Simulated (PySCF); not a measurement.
Diatomics of F with the sixth-period p block

PBE0 with triple-zeta basis sets in PySCF, for the lowest determinant that a PBE0 search found; no spin–orbit coupling. De refers to high-spin ground-configuration atoms. A positive dipole means M(−)F(+).

| M | basis | state (unpaired electrons) | Re (Å) | ωe (cm⁻¹) | De (eV) | μ (D) |
| --- | --- | --- | --- | --- | --- | --- |
| Tl | def2-TZVPP | singlet (closed shell) | 2.097 | 473 | 5.03 | -4.09 |
| Pb | x2c-TZVPPall | doublet (π ↑) | 2.048 | 526 | 4.52 | -3.52 |
| Bi | x2c-TZVPPall | triplet (π ↑↑) | 2.020 | 561 | n/a | -3.18 |
| At | def2-TZVPP | singlet (closed shell) | 1.999 | 592 | 2.80 | -2.56 |

The shortest bond is that of AtF (1.999 Å), the longest that of TlF (2.097 Å).

The rows differ in basis set, which adds steps of its own.

Relativity is treated differently too: Tl scalar-relativistic core potentials; Pb spin-free X2C; Bi spin-free X2C; At scalar-relativistic core potentials.

De is n/a where a free atom or ion gave no sound limit at this level.

The state changes along the series, so neighbouring rows are not always alike in their bonding.

Spin–orbit coupling is left out, which matters for elements this heavy, above all for dissociation energies. States were picked by a PBE0 search and need not be the measured ground states.
